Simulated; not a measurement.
Ce(MeCOO)3 in a box, plane waves

DFT PBE, scalar-relativistic, plane waves, PAW, molecule in a box. The geometry was relaxed with Gaussian bases (PBE; Ce lcecp-1-SVP with ECP47, O def2-SVP, C def2-SVP, H def2-SVP).

```yaml
crystal:
  lattice:
    - [16.85, 0.0, 0.0]
    - [0.0, 18.02, 0.0]
    - [0.0, 0.0, 11.23]
  atoms:
    - { symbol: Ce, position: [0.45205282, 0.4999939, 0.50120392], spin: 1.0 }
    - { symbol: O, position: [0.58184688, 0.49999556, 0.5989439] }
    - { symbol: O, position: [0.58155905, 0.49999556, 0.40071238] }
    - { symbol: C, position: [0.61966944, 0.49999612, 0.49956723] }
    - { symbol: C, position: [0.70917685, 0.49999667, 0.50031434] }
    - { symbol: H, position: [0.73316795, 0.49999723, 0.40884595] }
    - { symbol: H, position: [0.73064451, 0.5493313, 0.54964737] }
    - { symbol: H, position: [0.73064629, 0.4506626, 0.54964737] }
    - { symbol: O, position: [0.3871543, 0.60510044, 0.5989439] }
    - { symbol: O, position: [0.38729792, 0.60486737, 0.40071238] }
    - { symbol: C, position: [0.36824273, 0.63572863, 0.49956723] }
    - { symbol: C, position: [0.32348783, 0.70821088, 0.50031434] }
    - { symbol: H, position: [0.31149199, 0.72763873, 0.40884595] }
    - { symbol: H, position: [0.26706231, 0.70092841, 0.54964826] }
    - { symbol: H, position: [0.35844451, 0.7502636, 0.54964737] }
    - { symbol: O, position: [0.38715668, 0.39488624, 0.5989439] }
    - { symbol: O, position: [0.38730089, 0.39511931, 0.40071238] }
    - { symbol: C, position: [0.3682457, 0.36425749, 0.49956812] }
    - { symbol: C, position: [0.32349318, 0.29177469, 0.50031434] }
    - { symbol: H, position: [0.31149733, 0.27234628, 0.40884595] }
    - { symbol: H, position: [0.35845104, 0.24972253, 0.54964826] }
    - { symbol: H, position: [0.26706706, 0.29905605, 0.54964826] }
basis:
  ecutwfc: 420
  ecutrho_ratio: 4
kpoints:
  mp_grid: { grid: [1, 1, 1] }
hamiltonian:
  xc: pbe
scf:
  occupations: { method: gaussian, width: 0.01 }
output:
  forces: true
  eigenvalues: true
  populations: true
  hubbard: { sites: [{ species: Ce, l: f }] }
magnetization:
  spin_polarized: true
```

Command:
```sh
dft run input.yaml --threads 4 --pin off --max-ram 8192MiB --backend cpu --events-out ev --progress --plain --runs-dir out
```
It took 66 s on 4 threads of Arm Neoverse V2, on a shared host, peak memory 2.7 GiB.

Task: How does the SCF go?

Result: 
```
SCF iter   1: F=—  HF=-11646.353278 eV  |F-HF|=—  |Δ(HF+E_count)|=         —  Δρ=1.80e-2 (↑1.78e-2 ↓1.80e-2)
Mixer restart at iter 1: flushing history
preconditioner: auto → Resta (q_TF=auto, 1.463 Å⁻¹)  ε∞=1.2  [insulator: Δε(μ)=6.425 eV  Ē_g=13.069 eV  σ=0.010 eV  W_gap=0.60  n_
spin=Collinear: Resta preconditioning applied to the charge; magnetization (m = ρ↑ − ρ↓) channel mixes plain (no charge-response k
SCF iter   2: F=—  HF=-11634.464532 eV  |F-HF|=—  |Δ(HF+E_count)|=    1.19e1  Δρ=8.39e-3 (↑8.39e-3 ↓8.16e-3)
...
SCF iter  17: F=—  HF=-11633.071777 eV  |F-HF|=—  |Δ(HF+E_count)|=   1.24e-6  Δρ=1.81e-6 (↑1.81e-6 ↓1.76e-6)
SCF iter  18: F=—  HF=-11633.071777 eV  |F-HF|=—  |Δ(HF+E_count)|=   3.36e-7  Δρ=1.50e-6 (↑1.50e-6 ↓1.06e-6)
SCF iter  19: F=—  HF=-11633.071778 eV  |F-HF|=—  |Δ(HF+E_count)|=   2.12e-7  Δρ=8.52e-7 (↑8.52e-7 ↓6.17e-7)
SCF iter  20: F=—  HF=-11633.071778 eV  |F-HF|=—  |Δ(HF+E_count)|=   5.63e-8  Δρ=1.30e-6 (↑1.30e-6 ↓3.85e-7)
SCF iter  21: F=-11633.071778 eV  HF=-11633.071778 eV  |F-HF|=2.10e-8  |Δ(HF+E_count)|=   1.57e-8  Δρ=5.55e-7 (↑5.55e-7 ↓4.33e-7)
```

Task: Which levels lie next to the highest filled one (eV, counted from it)?

Result: Filled: -3.51, -3.51, -3.49, -3.43, -3.43, -3.41, -3.40, -3.02, -3.01, 0.00. Empty: 0.34, 0.35, 0.49, 0.67, 0.79, 0.82, 0.89, 0.89.

Task: How is the f shell of Ce1 filled?

Result: Natural occupations, full = 1; up: 0.00, 0.01, 0.02, 0.03, 0.03, 0.04, 1.00; down: 0.00, 0.00, 0.01, 0.02, 0.03, 0.03, 0.03; in all 1.25 e.

Task: What forces are left at this geometry, relaxed with Gaussian bases (eV/Å)?

Result: 
```
Ce   0.08  0.00  0.00
O   -0.06  0.00 -0.18
O   -0.06  0.00  0.16
C   -0.15  0.00  0.01
C    0.20  0.00  0.03
H   -0.12  0.00  0.31
H   -0.10 -0.25 -0.17
H   -0.10  0.25 -0.17
O    0.01 -0.05 -0.19
O    0.01 -0.05  0.18
C    0.07 -0.11  0.01
C   -0.09  0.19  0.04
H    0.06 -0.10  0.31
H    0.27  0.04 -0.17
H   -0.17 -0.21 -0.17
O    0.01  0.05 -0.19
O    0.01  0.05  0.18
C    0.07  0.11  0.01
C   -0.09 -0.19  0.04
H    0.06  0.10  0.31
H   -0.17  0.21 -0.17
H    0.27 -0.04 -0.17
```

The open shells may stand above their lowest state.

The Gaussian-basis geometry is a saddle point of its own level.

An lcecp potential fixes the number of 4f electrons, so in runs with it no electron can move into or out of that shell.
